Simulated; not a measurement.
The numbers below are computed, except where a source is named.
All-electron atom: Cu4+ in [Ar] 3d7 (the NIST ground configuration).

Code: a radial shooting solver on a logarithmic mesh with Libxc functionals. Model: scalar-relativistic Kohn-Sham, PBE, spin-unpolarised, spherical densities, point nucleus.

Energy parts (eV):
| part | energy |
|---|---|
| total | -44902.531 |
| kinetic | 45576.260 |
| electron-nucleus | -106375.703 |
| Hartree | 17676.560 |
| exchange-correlation | -1779.647 |

Orbitals (lengths in bohr, moments of r in powers of bohr; <r^-3> diverges for s and p1/2; r(max) is where P^2 peaks; r(90%) holds 90 % of the orbital's charge):
1s: occ. 2; eigenvalue (eV) -8922.247; r(90%) 0.0931; <r^4> 0.00003439; r(max) 0.03411
2s: occ. 2; eigenvalue (eV) -1134.892; r(90%) 0.364; <r^4> 0.007403; r(max) 0.1966
2p: occ. 6; eigenvalue (eV) -989.2700; r(90%) 0.338; <r^-3> 705.7; <r^4> 0.005523; r(max) 0.1582
3s: occ. 2; eigenvalue (eV) -183.7933; r(90%) 1.04; <r^4> 0.5061; r(max) 0.6097
3p: occ. 6; eigenvalue (eV) -140.6393; r(90%) 1.11; <r^-3> 94.64; <r^4> 0.6521; r(max) 0.6135
3d: occ. 7; eigenvalue (eV) -70.9369; r(90%) 1.34; <r^-3> 9.859; <r^4> 1.428; r(max) 0.5771

The highest occupied level is 3d at -70.937 eV. For comparison, the ionisation energy in NIST's Atomic Spectra Database is 80 eV (semi-empirical). In exact Kohn-Sham theory the highest level is minus the ionisation energy, but local and semilocal functionals leave it too shallow, through self-interaction and a potential that decays too fast; potentials with the right tail come closer. Summed over all electrons, <r^2> = 10.95 bohr^2, which gives a Langevin (diamagnetic) susceptibility term of -8.67 x 10^-6 cm^3/mol.

Beside tabulated values, note that spin-unpolarised runs miss the spin-polarisation part of the exchange energy of open shells.

Timing: the calculation behind this needed 0.09 s on one thread (processor not recorded).
